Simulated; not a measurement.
Reaction (cleavage of the Si–Al bond): `C=[N][Al]([SiH3])[SiH3]` + `NC(Cl)=[Se]` → `[SiH3]NC(Cl)=[Se]` + `C=[N][AlH][SiH3]`

Gas-phase electronic energies from the program, PBE0-D4/def2-TZVP geometries. CCSD(T)/CBS adds triple-zeta CCSD(T) − MP2 to the extrapolated MP2 energy (def2 sets, frozen cores). For Se outer-core shells are correlated without core-valence functions, which leaves a few kJ/mol of doubt a bond. Scalar relativity is left out up to krypton. One conformer a species, not always the lowest.

`C=[N][Al]([SiH3])[SiH3]`:

Cartesian coordinates in Å:
```
C 0.489 0.944 -2.643
N 0.276 0.532 -1.489
Al -0.025 -0.048 0.133
Si 1.346 0.959 1.896
Si -1.762 -1.761 0.350
H -0.047 1.805 -3.070
H 1.228 0.474 -3.309
H 2.097 -0.082 2.657
H 2.340 1.928 1.355
H 0.499 1.686 2.886
H -2.433 -2.052 -0.948
H -2.815 -1.343 1.320
H -1.192 -3.042 0.861
```

`NC(Cl)=[Se]`:

```xyz
6

N    -0.571   -0.524    0.038
C     0.410    0.374    0.015
Cl    0.810    0.829   -1.614
Se    1.232    1.048    1.439
H    -0.994   -0.864   -0.809
H    -0.888   -0.863    0.931
```

`[SiH3]NC(Cl)=[Se]`:

```xyz
9

Si   -0.418   -0.911    0.861
N    -0.334    0.194   -0.516
C     0.653    1.038   -0.844
Cl    1.965    0.950    0.301
Se    0.688    2.131   -2.243
H     0.669   -1.912    0.800
H    -1.738   -1.560    0.674
H    -0.380   -0.164    2.138
H    -1.104    0.234   -1.172
```

`C=[N][AlH][SiH3]`:

```xyz
10

C     1.058    0.661   -2.199
N     0.614   -0.083   -1.307
Al   -0.028   -1.087   -0.028
Si   -0.903    0.091    1.928
H     0.429    1.043   -3.017
H     2.111    0.983   -2.229
H     0.021   -2.653   -0.259
H    -2.342   -0.228    2.158
H    -0.174   -0.297    3.170
H    -0.788    1.570    1.784
```

```tsv
species	CCSD(T)/CBS(def2) energy (Eh)
`C=[N][Al]([SiH3])[SiH3]`	-917.72125
`NC(Cl)=[Se]`	-2954.42713
`[SiH3]NC(Cl)=[Se]`	-3244.72566
`C=[N][AlH][SiH3]`	-627.43666
```

(1) Work out ΔE.

Largest T1 diagnostic among the species: 0.016.

## Answers

(1) ΔE = (-3244.72566) + (-627.43666) − (-917.72125) − (-2954.42713) = -0.01394 Eh = -36.6 kJ/mol.

Leaving LDA and LC-ωPBE aside and taking each functional with its dispersion term where it has one, the values, not all of them listed here, spread over 24.6 kJ/mol, from BHLYP-D4 to PBE-D4. LDA lies −6.6 kJ/mol from PBE without D4. The D4 term adds −5.4 kJ/mol with B3LYP and −2.5 kJ/mol with PBE0; it sums over pairs of atoms, weighted by their polarisabilities, and B3LYP, whose exchange is more repulsive, gets the larger term.

B3LYP here is the variant with VWN-RPA as its local correlation; programs differ in this.

Wall-clock times of runs on species here (6 to 13 atoms): PBE0-D4/def2-TZVP relaxation (4 runs), 26 s to 7.6 min each; PBE0-D4/def2-TZVP vibrational analysis (4 runs), 84 s to 4.7 min each. They ran on 2 to 4 threads of various AMD EPYC, Arm Neoverse and Intel Xeon processors (where recorded). Some hosts were shared with other jobs. The program was a development build.
